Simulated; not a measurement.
Computed with an electronic-structure code on PBE0-D4/def2-TZVP structures; ΔE is electronic, products minus reactants. CCSD(T)/CBS adds triple-zeta CCSD(T) − MP2 to the extrapolated MP2 energy (def2 sets, frozen cores). Functionals use def2-TZVPP. Elements past krypton have def2 core potentials. For In outer-core shells are correlated without core-valence functions, which leaves a few kJ/mol of doubt a bond. Each species was taken in one conformer, which may not be the lowest.

Consider the cleavage of the Si–Al bond: `O=[CH][Al]([OH])[SiH3]` + `[OH][In]([SH])[Cl]` → `[SiH3][O][In]([SH])[Cl]` + `O=[CH][AlH][OH]`.

```
             level  ΔE (eV)
           PBE0-D4    -0.76
           ωB97X-V    -0.94
            r2SCAN    -0.87
              PBE0    -0.75
    MP2/def2-TZVPP    -1.05
SCS-MP2/def2-QZVPP    -1.11
      HF/CBS(def2)    -1.29
    CCSD/CBS(def2)    -1.01
```

Question: What does CCSD(T)/CBS give? (Estimate.)

Answer: Computed: -0.97 eV. The listed levels differ from it by 0.21, 0.03, 0.10, 0.22, -0.08, -0.14, -0.32, -0.04 eV.

Largest T1 diagnostic among the species: 0.016.

In def2-TZVPP, CCSD(T) changes the Hartree–Fock value by +0.29 eV (the triples alone add +0.04 eV) and MP2 changes it by +0.20 eV. From PBE to PBE0 (25 % exact exchange), in def2-TZVPP and without D4, ΔE moves by −0.12 eV.

CCSD(T)/CBS has its own doubt, a few kJ/mol and more with outer-core shells, so smaller differences from it don't rank the levels.

Wall-clock times of runs on species here (6 to 10 atoms): PBE0-D4/def2-TZVPP single point (4 runs), 2.3 to 7 s each; PBE0-D4/def2-TZVP vibrational analysis (2 runs), 73 s to 2.1 min each. They ran on 2 to 4 threads of AMD EPYC 7R13 or Arm Neoverse V1. The hosts were shared with other jobs. The program was a development build.
